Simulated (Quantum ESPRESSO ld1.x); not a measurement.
Results of a calculation; reference values are marked as such.
Species: Cf73+. Configuration: [Ar] 3d7 (the NIST ground configuration). Code: ld1.x of Quantum ESPRESSO 7.5. Model: Dirac Kohn-Sham, PBE, spin-unpolarised, spherical densities, point nucleus; open shells are shared between the two j in proportion to 2j + 1.

Normalised radial functions P(r) = r R(r) (large component), r in bohr:

```
   r/bohr * 3d5/2 (the largest magnitude, 2.91, reaches the edge; | marks zero)
 0.001035 *
 0.001316 *
  0.00166 *
  0.00211 *
 0.002661 *
 0.003356 *
 0.004266 *
 0.005381 *
  0.00684 *
 0.008626 |*
  0.01097 |*
  0.01383 | *
  0.01744 |   *
  0.02217 |      *
  0.02796 |          *
  0.03554 |                 *
  0.04483 |                         *
  0.05698 |                                    *
  0.07186 |                                              *
  0.09063 |                                                      *
   0.1152 |                                                      *
   0.1453 |                                              *
   0.1847 |                               *
   0.2329 |                *
   0.2961 |     *
   0.3735 | *
    0.471 *
   0.5987 *
   0.7551 *
```

3d5/2: eigenvalue -9200.8 eV, 0 radial nodes, <r> = 0.123 bohr, 90 % of the charge inside 0.188 bohr.

Time and hardware: the run behind this needed 1.2 s of wall time on one thread (processor not recorded).
